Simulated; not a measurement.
Starting geometry of a relaxation: [InH2]+, start shape: linear.

```xyz
3

In     0.0000     0.0000     0.0000
H      0.0000     0.0000     1.7154
H      0.0000     0.0000    -1.7154
```
Charge +1, spin multiplicity 1.

Problem. Describe the outcome of relaxing it with frozen-core CCSD(T)/def2-TZVP with def2 ECPs, restricted.

Solution. After 4 energy evaluations the energy has fallen by 0.030 eV and the intended bonds are there, in a shape that is linear. The end point (D∞h): minimum.

Final geometry:
```xyz
3

In     0.0000     0.0000     0.0000
H      0.0000     0.0000     1.6683
H      0.0000     0.0000    -1.6683
```

Frozen orbitals beyond the core potentials: 4. Bonds are judged by distance (1.2 times the sum of covalent radii, 1.32 for bridging hydrogen, 1.5 where pieces are held stiffly; atoms across a flat four-ring of two O, N, S or halogen bridges, and doubly bridged s-block atoms, are not joined).

The first relaxation and Hessian took around 90 core-seconds (rough).
